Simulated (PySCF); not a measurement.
A species of formula C10H12S has this rotational fingerprint, computed with PBE0-D3(BJ)/def2-SVP geometry optimisation, gas phase (PySCF 2.14.0):

* Rotational constants: A = 1244, B = 889.6, C = 696.0 MHz
* Dipole components: |μa| = 0.30 D, |μb| = 0.16 D, |μc| = 0.83 D
* Inertial defect: -248.33 u·Å²
* κ: -0.29

Task: Which structure is it? (One computed conformer of each.)
A. `[CH2:1]=[C:2](/[CH:3]=[CH:4]\[CH3:5])[c:6]1[s:7][cH:8][cH:9][c:10]1[CH3:11]` with C1–C2–C3–C4 152°, C1–C2–C6–S7 130°
B. `[CH:1]#[C:2][C@@H:3]1[C:4](=[CH2:5])[C@@H:6]([CH:7]=[CH2:8])[C@:9]1([CH3:10])[SH:11]` with C4–C6–C7–C8 -137°, C6–C9–S11–H -62°, C2–C3–C4–C5 91°, C3–C4–C6–C7 -143°, C4–C6–C9–C10 -93°, C2–C3–C9–C6 96°
C. `[CH2:1]=[CH:2][CH2:3][c:4]1[cH:5][cH:6][c:7]([S:8][CH3:9])[cH:10][cH:11]1` with C1–C2–C3–C4 -120°, C2–C3–C4–C5 -131°, C6–C7–S8–C9 180°
D. `[CH2:1]=[C:2]([CH3:3])[c:4]1[cH:5][cH:6][c:7]([S:8][CH3:9])[cH:10][cH:11]1` with C1–C2–C4–C5 -23°, C6–C7–S8–C9 2°

Result: A. It is C=C(/C=C\C)c1sccc1C, an asymmetric top, point group C1. The candidates at the same level (rigid rotor, commonest isotopes):

```json
{"SMILES": "C=C(/C=C\\C)c1sccc1C", "A (MHz)": "1244", "B (MHz)": "889.6", "C (MHz)": "696.0", "μa (D)": "0.30", "μb (D)": "0.16", "μc (D)": "0.83", "Δ (u·Å²)": "-248.33", "point group": "C1", "rotor": "asymmetric top"}
{"SMILES": "C#C[C@@H]1C(=C)[C@@H](C=C)[C@]1(C)S", "A (MHz)": "1128", "B (MHz)": "872.9", "C (MHz)": "644.6", "μa (D)": "0.50", "μb (D)": "1.14", "μc (D)": "0.15", "Δ (u·Å²)": "-242.86", "point group": "C1", "rotor": "asymmetric top"}
{"SMILES": "C=C(C)c1ccc(SC)cc1", "A (MHz)": "2902", "B (MHz)": "452.3", "C (MHz)": "396.5", "μa (D)": "0.27", "μb (D)": "0.96", "μc (D)": "0.21", "Δ (u·Å²)": "-16.91", "point group": "C1", "rotor": "near-prolate asymmetric top"}
{"SMILES": "C=CCc1ccc(SC)cc1", "A (MHz)": "2697", "B (MHz)": "423.8", "C (MHz)": "374.7", "μa (D)": "0.17", "μb (D)": "1.15", "μc (D)": "0.18", "Δ (u·Å²)": "-31.27", "point group": "C1", "rotor": "near-prolate asymmetric top"}
```

`C=CCc1ccc(SC)cc1` has A 117 % too high; `C#C[C@@H]1C(=C)[C@@H](C=C)[C@]1(C)S` has A 9 % too low; `C=C(C)c1ccc(SC)cc1` has A 133 % too high. No structure here is proved a minimum.

Timing: 4 timed runs behind this (PBE0-D3(BJ)/def2-SVP geometry optimisation; inputs of 23 atoms) needed 3.4 to 12 min of wall time each, on one thread of AMD EPYC 9R45 (where recorded). Some hosts were shared with other jobs.
